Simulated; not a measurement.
Start from `[SiH3][O][Zn][Cl]` and change one atom or group to get `[NH2][Zn][O][SiH3]`.

PBE0-D4/def2-TZVP geometries, multiplicity 1. Each molecule was computed in one conformer, which needn't be the lowest.

Scalar relativity is left out up to krypton.

```csv
property,`[SiH3][O][Zn][Cl]`
size of the dipole moment (PBE/def2-TZVPP) / D,0.07
LUMO energy (B3LYP/def2-TZVPP) / eV,-1.89
HOMO energy (PBE/def2-TZVPP) / eV,-7.10
"ideal-gas entropy at 298 K and 1 bar (rigid rotor, harmonic PBE0-D4/def2-TZVP) / J/(mol·K)",363
HOMO–LUMO gap (PBE/def2-TZVPP) / eV,4.60
HOMO–LUMO gap (PBE0/def2-TZVPP) / eV,6.95
```

Give the same properties after the change, and the shifts. (Best estimate.)

Computed: 
```
                                                                                  property  `[NH2][Zn][O][SiH3]`  shift
                                            size of the dipole moment (PBE/def2-TZVPP) / D                  2.31   2.24
                                                       LUMO energy (B3LYP/def2-TZVPP) / eV                 -1.24   0.65
                                                         HOMO energy (PBE/def2-TZVPP) / eV                 -5.99   1.11
ideal-gas entropy at 298 K and 1 bar (rigid rotor, harmonic PBE0-D4/def2-TZVP) / J/(mol·K)                   375     12
                                                       HOMO–LUMO gap (PBE/def2-TZVPP) / eV                  4.20  -0.40
                                                      HOMO–LUMO gap (PBE0/def2-TZVPP) / eV                  6.42  -0.53
```

With PBE0 the HOMO rises by 1.18 eV and the LUMO rises by 0.65 eV, so the gap narrows by about 0.53 eV. PBE moves the HOMO by 1.11 eV and ωB97M-V by 1.10 eV. The zero-point energy changes by 62.0 kJ/mol with +6 modes. Dipoles are sizes alone; their direction can turn. Modes under 60 cm⁻¹, often nearly free rotors, make the harmonic entropy too high.

B3LYP here is the variant with VWN-RPA as its local correlation; programs differ in this.

Wall times of runs on species here (7 to 9 atoms): PBE0-D4/def2-TZVPP single point (2 runs), 3.1 to 3.2 s each; B97M-V/def2-TZVPP single point (2 runs), 9 s each; wB97M-V/def2-TZVPP single point (2 runs), 11 to 13 s each; PBE0-D4/def2-TZVP relaxation (2 runs), 40 s to 2.1 min each; PBE0-D4/def2-TZVP vibrational analysis (2 runs), 87 s to 1.9 min each. They ran on 4 threads of Arm Neoverse V1. The hosts were shared, and the program was a development build.
